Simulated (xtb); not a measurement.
xtb input (GFN2-xTB):

```bash
xtb mol.xyz --gfn 2 --sp --chrg 1 --uhf 2
```
mol.xyz:
```
2

Hf    -0.00000000    -0.00000000    -0.20317062
F      0.00000000     0.00000000     1.62536498
```

End of the output:

```
         :::::::::::::::::::::::::::::::::::::::::::::::::::::
         ::                     SUMMARY                     ::
         :::::::::::::::::::::::::::::::::::::::::::::::::::::
         :: total energy              -5.576990276188 Eh    ::
         :: gradient norm              0.055838177303 Eh/a0 ::
         :: HOMO-LUMO gap              0.000000000000 eV    ::
         ::.................................................::
         :: SCC energy                -5.584993689184 Eh    ::
         :: -> isotropic ES            0.182171732147 Eh    ::
         :: -> anisotropic ES         -0.000020690150 Eh    ::
         :: -> anisotropic XC         -0.002503309462 Eh    ::
         :: -> dispersion             -0.000416975661 Eh    ::
         :: repulsion energy           0.008003412996 Eh    ::
         :: add. restraining           0.000000000000 Eh    ::
         :: total charge               1.000000000000 e     ::
         :::::::::::::::::::::::::::::::::::::::::::::::::::::

           -------------------------------------------------
          |                Property Printout                |
           -------------------------------------------------

    * Orbital Energies and Occupations

         #    Occupation            Energy/Eh            Energy/eV
      -------------------------------------------------------------
Note: The following floating-point exceptions are signalling: IEEE_UNDERFLOW_FLAG IEEE_DENORMAL
normal termination of xtb
         1        2.0000           -1.2065719             -32.8325
         2        2.0000           -0.9110590             -24.7912
         3        2.0000           -0.8597128             -23.3940
         4        2.0000           -0.8597128             -23.3940
         5        1.0000           -0.7664032             -20.8549
         6        0.4459           -0.6253004             -17.0153 (HOMO)
         7        0.4459           -0.6253004             -17.0153 (LUMO)
         8        0.0541           -0.6227886             -16.9469
         9        0.0541           -0.6227886             -16.9469
        10                         -0.5973955             -16.2560
        11                         -0.5511830             -14.9985
        12                         -0.5511830             -14.9985
        13                         -0.1524351              -4.1480
      -------------------------------------------------------------
                  HL-Gap            0.0000000 Eh            0.0000 eV
             Fermi-level           -0.7192824 Eh          -19.5727 eV

     #   Z          covCN         q      C6AA      α(0)
     1  72 Hf       0.638     0.884  1093.060    91.284
     2   9 F        0.638     0.116     8.459     3.432

 Mol. C6AA /au·bohr⁶  :       1249.932454
 Mol. C8AA /au·bohr⁸  :     229741.781946
 Mol. α(0) /au        :         94.716669

Wiberg/Mayer (AO) data.
largest (>0.10) Wiberg bond orders for each atom

 ---------------------------------------------------------------------------
     #   Z sym  total        # sym  WBO       # sym  WBO       # sym  WBO
 ---------------------------------------------------------------------------
     1  72 Hf   1.590 --     2 F    1.590
     2   9 F    1.590 --     1 Hf   1.590
 ---------------------------------------------------------------------------

Topologies differ in total number of bonds
Writing topology from bond orders to xtbtopo.mol

molecular dipole:
                 x           y           z       tot (Debye)
 q only:        0.000       0.000       0.016
   full:       -0.000       0.000      -0.392       0.996
molecular quadrupole (traceless):
                xx          xy          yy          xz          yz          zz
 q only:       -0.612       0.000      -0.612       0.000       0.000       1.223
  q+dip:       -0.523       0.000      -0.523       0.000      -0.000       1.046
   full:        0.482      -0.000       0.482       0.000      -0.000      -0.965

           -------------------------------------------------
          | TOTAL ENERGY               -5.576990276188 Eh   |
          | GRADIENT NORM               0.055838177303 Eh/α |
          | HOMO-LUMO GAP               0.000000000000 eV   |
           -------------------------------------------------

------------------------------------------------------------------------
------------------------------------------------------------------------
 total:
 SCF:
```
